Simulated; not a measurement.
C₄H₁₁O₂ (SMILES COCC(C)[OH2+]), charge +1, singlet, at the geometry of the source list. Base run: B3LYP/STO-3G.

The input:
Input:
```yaml
crystal:
  periodic: [false, false, false]
  atoms:
    - {symbol: C, position_ang: [1.93060000, -0.08730000, -1.56730000]}
    - {symbol: O, position_ang: [0.63350000, -0.01390000, -0.97590000]}
    - {symbol: C, position_ang: [0.57850000, 0.56490000, 0.32720000]}
    - {symbol: C, position_ang: [-0.59750000, -0.16080000, 1.02790000]}
    - {symbol: C, position_ang: [-1.92710000, 0.53040000, 0.81500000]}
    - {symbol: O, position_ang: [-0.59460000, -1.47940000, 0.39330000]}
    - {symbol: H, position_ang: [2.62190000, -0.64650000, -0.93340000]}
    - {symbol: H, position_ang: [1.80380000, -0.59500000, -2.52060000]}
    - {symbol: H, position_ang: [2.31800000, 0.91650000, -1.74010000]}
    - {symbol: H, position_ang: [0.39530000, 1.63880000, 0.26010000]}
    - {symbol: H, position_ang: [1.51860000, 0.39250000, 0.85960000]}
    - {symbol: H, position_ang: [-0.39250000, -0.30930000, 2.09050000]}
    - {symbol: H, position_ang: [-2.10730000, 0.71080000, -0.24240000]}
    - {symbol: H, position_ang: [-1.92870000, 1.48670000, 1.32630000]}
    - {symbol: H, position_ang: [-2.74270000, -0.05820000, 1.22640000]}
    - {symbol: H, position_ang: [-1.50240000, -1.75090000, 0.16710000]}
    - {symbol: H, position_ang: [-0.00750000, -1.13950000, -0.51360000]}
basis:
  gaussian:
    orbitals: STO-3G
hamiltonian:
  xc: b3lyp
total_charge: 1
```

Each row names what was changed in the base input (with any setting that the change needs).

```tsv
change	ΔE vs base (kcal/mol)	<S^2>
base	0.000	0.000
charge = 2; multiplicity = 2; reference = restricted open-shell	336.5	0.750
charge = 1; multiplicity = 5	478.0	6.003
reference = unrestricted	0.000	0.000
charge = 2; multiplicity = 2	336.0	0.752
charge = 2; multiplicity = 4	559.0	3.753
charge = 1; multiplicity = 3	210.2	2.002
charge = 3; multiplicity = 1	859.0	0.000
charge = 0; multiplicity = 2	47.87	0.752
charge = 1; multiplicity = 3; reference = restricted open-shell	210.6	2.000
```

All states are at the same geometry, so the differences are vertical. Another spin state of an ion may lie lower. Anions depend strongly on diffuse functions, and one that lies above the neutral species isn't bound at this level. A row whose <S^2> is well above S(S+1) is a mixture of spin states.
